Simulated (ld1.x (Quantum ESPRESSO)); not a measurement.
## u(r) = r·R(r): atom against pseudo-atom (astatine (At))

Columns: radius, all-electron u(r) and pseudo u(r) of the 5d shell (level -40.40 eV) of astatine in the configuration [Xe] 4f14 5d10 6s1.5 6p5.5; PBE, scalar-relativistic, ultrasoft scheme, ld1.x (Quantum ESPRESSO) 7.5.

```
r (bohr)  all-electron  pseudo
   0.108        0.3737  0.0065
   0.215       -0.2789  0.0487
   0.322       -0.5626  0.1496
   0.430       -0.2639  0.3135
   0.538        0.2156  0.5204
   0.645        0.6272  0.7331
   0.752        0.9015  0.9149
   0.860        1.0434  1.0362
   0.968        1.0813  1.0814
   1.075        1.0503  1.0568
   1.182        0.9788  0.9839
   1.290        0.8859  0.8871
   1.398        0.7859  0.7859
   1.505        0.6879  0.6879
   1.612        0.5959  0.5959
   1.720        0.5113  0.5113
   1.828        0.4360  0.4360
   1.935        0.3706  0.3706
   2.042        0.3138  0.3138
   2.150        0.2644  0.2644
   2.258        0.2223  0.2223
   2.365        0.1867  0.1867
   2.472        0.1566  0.1566
   2.580        0.1309  0.1309
   2.688        0.1093  0.1093
   2.795        0.0913  0.0913
```

(1) How many radial nodes do the two functions have?

(2) At about which radius was the pseudo-wave matched?

(3) Is the pseudo-wave norm-conserving?

Answers

(1) The all-electron 5d function has n − l − 1 = 2; the pseudo-wave has 0, since the states of the same l below it are removed with the core.

(2) 1.40 bohr, where the columns begin to agree (steps of 0.11 bohr).

(3) No, it belongs to an ultrasoft set: the norm inside the radius is not constrained, and the difference is carried by the augmentation charge.

Timing: the run behind this took 2.5 s on one thread (processor not recorded).
